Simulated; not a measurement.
Reactions of C₂HF₅O (`FC(F)OC(F)(F)F`).

Isolated molecules relaxed with PBE0-D4/def2-TZVP; ΔE leaves out vibrations. CBS: MP2 limit from def2 TZ/QZ plus the TZ coupled-cluster correction, frozen cores. This one scheme is used for every species, atoms too. For atomizations the MP2-based limit and the directly extrapolated one differ by several kJ/mol either way, and by 10 to 25 for some Ge, Se and Sn compounds, so smaller differences from it don't rank the levels. Functionals use def2-TZVPP. No spin–orbit coupling; open shells (•) take unrestricted orbitals. Spin–orbit coupling would lower the free atoms: a little for C, F, O. def2 core potentials past Kr. Bonds to Sn are less sure, by a few kJ/mol each and by 10 to 20 or more in all where they break to atoms, as the def2 sets lack core-valence functions. One conformer a species, not always the lowest.

| reaction | r2SCAN-D4 (kcal/mol) | PBE-D4 (kcal/mol) | CCSD(T)/CBS(def2) (kcal/mol) |
| --- | --- | --- | --- |
| `FC(F)OC(F)(F)F` + CH₃NH₂ → `CNC(F)(F)F` + `OC(F)F` | -11.2 | -11.9 | -11.7 |
| `FC(F)OC(F)(F)F` → `F[C]F` + `OC(F)(F)F` | 57.9 | 55.2 | 53.7 |
| `FC(F)OC(F)(F)F` + CH₃NH₂ → `NCC(F)F` + `OC(F)(F)F` | -9.0 | -9.6 | -10.5 |
| `FC(F)OC(F)(F)F` → `F[C](F)OC(F)F`• + F• | 127.5 | 131.5 | 132.4 |
| `FC(F)OC(F)(F)F` + H₂ → `FC(F)OC(F)F` + H–F | -7.9 | -10.6 | -13.0 |
| `FC(F)OC(F)(F)F` → `F[C](F)F`• + `[O]C(F)F`• | 99.5 | 100.7 | 109.8 |
| `FC(F)OC(F)(F)F` + H₂ → `FCOC(F)(F)F` + H–F | -10.8 | -12.3 | -15.7 |
| `FC(F)OC(F)(F)F` + `OC(F)CF` → `FCC(F)OC(F)F` + `OC(F)(F)F` | -3.4 | -3.1 | -3.9 |
| `FC(F)OC(F)(F)F` → 2 C• + 5 F• + H• + O• | 892.4 | 930.9 | 882.4 |
| `FC(F)OC(F)(F)F` + `[OH][SnH]([F])[F]` → `[F][SnH]([F])[O]C(F)(F)F` + `OC(F)F` | -7.0 | -7.0 | -7.0 |

Largest T1 diagnostic: 0.017, for `F[C]F`.

Wall times of runs on species here (2 to 12 atoms): PBE-D4/def2-TZVPP single point (18 runs), 0.1 to 8.1 s each on 2 to 4 threads, plus one NVIDIA H100 GPU for 2 of the runs; PBE0-D4/def2-TZVP vibrational analysis (14 runs), 0.15 s to 3.5 min each on 2 to 4 threads. They ran on various AMD EPYC, Arm Neoverse and Intel Xeon processors (where recorded). Some hosts and some GPUs were shared, so the times are rough. The program was a development build.
